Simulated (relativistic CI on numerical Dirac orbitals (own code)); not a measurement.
## Forbidden transitions in Cn⁴³⁺

Calculated at this level of theory: Dirac-Coulomb-Breit CI, KLI orbitals optimised for each configuration, model QED, unscaled Slater integrals (own radial code, finite nucleus).

CI space (outside the closed core [Kr] 4d10 4f14): 5s²5p⁶5d, 5s²5p⁶5f, 5s²5p⁵5d², 5s²5p⁶5g, 5s²5p⁵5d5f, 5s²5p⁶6s, 5s5p⁶5d², 5s²5p⁵5d5g, 5s²5p⁶6p, 5s5p⁶5d5f, 5s²5p⁶6d, 5s²5p⁵5d6s, 5p⁶5d³, 5p⁵5d⁴, 5p⁵5d³5f. Double excitations out of closed p, d and f shells are left out; levels of such configurations are missing from the list, as are those of other unlisted configurations, and high levels can miss mixing partners. These lack a partner that the ground configuration has and come out too high: 5s²5p⁵5d5g, 5s²5p⁵5d6s.

```tsv
λ vac (Å)	Lower	Upper	Type	A (s⁻¹)	gf	Branching (%)
35.559	5s²5p⁵5d² ⁴D°5/2 [8]	5s²5p⁵5d6s ⁴F°9/2 [137]	E2	6.94e+07	1.32e-04	8.9
35.842	5s²5p⁶5d ²D3/2 [1]	5s²5p⁶6s ²S1/2 [34]	E2	4.41e+08	1.70e-04	35.5
35.852	5s²5p⁵5d² ⁴G°9/2 [9]	5s²5p⁵5d6s ⁴F°9/2 [137]	E2	1.24e+08	2.39e-04	15.8
35.931	5s²5p⁵5d² ⁴F°7/2 [10]	5s²5p⁵5d6s ⁴F°9/2 [137]	E2	1.24e+08	2.39e-04	15.8
36.155	5s²5p⁵5d² ⁴P°5/2 [12]	5s²5p⁵5d6s ⁴F°9/2 [137]	E2	4.21e+07	8.25e-05	5.4
36.263	5s²5p⁵5d² ²H°11/2 [13]	5s²5p⁵5d6s ⁴F°9/2 [137]	E2	1.05e+08	2.08e-04	13.4
40.762	5s²5p⁵5d² ⁴G°11/2 [23]	5s²5p⁵5d6s ⁴F°9/2 [137]	E2	1.89e+08	4.72e-04	24.1
40.782	5s²5p⁶5d ²D5/2 [2]	5s²5p⁶6s ²S1/2 [34]	E2	4.23e+08	2.11e-04	34.1
41.347	5s²5p⁵5d² ⁴F°9/2 [26]	5s²5p⁵5d6s ⁴F°9/2 [137]	E2	3.47e+07	8.90e-05	4.4
46.903	5s²5p⁵5d² ⁴D°5/2 [8]	5s²5p⁵5d² ⁴P°1/2 [81]	E2	1.88e+07	1.24e-05	4.3
47.215	5s²5p⁵5d² ⁴G°11/2 [23]	5s²5p⁵5d² ²G°9/2 [125]	E2	1.57e+07	5.25e-05	6.9
47.215	5s²5p⁵5d² ⁴G°11/2 [23]	5s²5p⁵5d² ²G°9/2 [125]	M1	8.15e+07	2.72e-04	35.6
47.233	5s²5p⁵5d² ²F°7/2 [24]	5s²5p⁵5d² ²F°5/2 [128]	M1	5.79e+07	1.16e-04	6.7
47.266	5s²5p⁵5d² ²D°5/2 [25]	5s²5p⁵5d² ²F°5/2 [128]	E2	1.93e+07	3.88e-05	2.2
47.266	5s²5p⁵5d² ²D°5/2 [25]	5s²5p⁵5d² ²F°5/2 [128]	M1	2.53e+07	5.09e-05	2.9
47.774	5s²5p⁵5d² ²H°11/2 [13]	5s²5p⁵5d² ²H°9/2 [87]	E2	1.61e+07	5.51e-05	7.5
47.774	5s²5p⁵5d² ²H°11/2 [13]	5s²5p⁵5d² ²H°9/2 [87]	M1	8.00e+07	2.74e-04	37.5
47.897	5s²5p⁵5d² ²G°7/2 [14]	5s²5p⁵5d² ²H°9/2 [87]	M1	5.40e+06	1.86e-05	2.5
47.897	5s²5p⁵5d² ²G°7/2 [14]	5s²5p⁵5d² ²H°9/2 [87]	E2	9.14e+06	3.14e-05	4.3
48.002	5s²5p⁵5d² ⁴F°9/2 [26]	5s²5p⁵5d² ²G°9/2 [125]	E2	2.33e+07	8.06e-05	10.2
48.002	5s²5p⁵5d² ⁴F°9/2 [26]	5s²5p⁵5d² ²G°9/2 [125]	M1	3.96e+07	1.37e-04	17.3
48.661	5s²5p⁵5d² ²F°7/2 [16]	5s²5p⁵5d² ²H°9/2 [87]	M1	7.67e+06	2.72e-05	3.6
48.661	5s²5p⁵5d² ²F°7/2 [16]	5s²5p⁵5d² ²H°9/2 [87]	E2	1.22e+07	4.32e-05	5.7
49.038	5s²5p⁵5d² ²F°7/2 [28]	5s²5p⁵5d² ²F°5/2 [128]	M1	3.07e+07	6.63e-05	3.5
49.110	5s²5p⁵5d² ⁴D°5/2 [17]	5s²5p⁵5d² ⁴P°1/2 [81]	E2	3.40e+07	2.46e-05	7.8
49.118	5s²5p⁵5d² ²G°9/2 [19]	5s²5p⁵5d² ²H°9/2 [87]	E2	1.95e+07	7.06e-05	9.1
49.118	5s²5p⁵5d² ²G°9/2 [19]	5s²5p⁵5d² ²H°9/2 [87]	M1	3.71e+07	1.34e-04	17.4
49.332	5s²5p⁵5d² ⁴S°3/2 [18]	5s²5p⁵5d² ⁴P°1/2 [81]	M1	5.71e+07	4.17e-05	13.1
49.458	5s²5p⁵5d² ²F°7/2 [28]	5s²5p⁵5d² ²G°9/2 [125]	E2	1.01e+07	3.69e-05	4.4
50.629	5s²5p⁵5d² ²F°5/2 [20]	5s²5p⁵5d² ²H°9/2 [87]	E2	9.50e+06	3.65e-05	4.5
```

Terms are leading LS components. Brackets give the number of a level in order of energy, since labels repeat. The list gives strong lines, with weight on those to low levels, among the lowest 200 of 1745 levels, so that lines to higher ones, which can be the strongest, are missing. Levels whose partners in the same complex of configurations lie outside the list can be far off, and so can their lines. Rates are taken at the computed energies, electric ones in the length gauge.

At this charge energies of transitions that change n are usually good to better than 1 %, and those within a shell (Δn = 0) to a few per cent.

LS names give the leading component of a level, which can be under half, so a name can repeat, a term be missing and a line seem to break the LS rules.

Cost: the run behind this needed 3.1 s of wall time on one thread of Intel Xeon Platinum 8259CL (Skylake/Cascade Lake). The host was shared with other jobs.
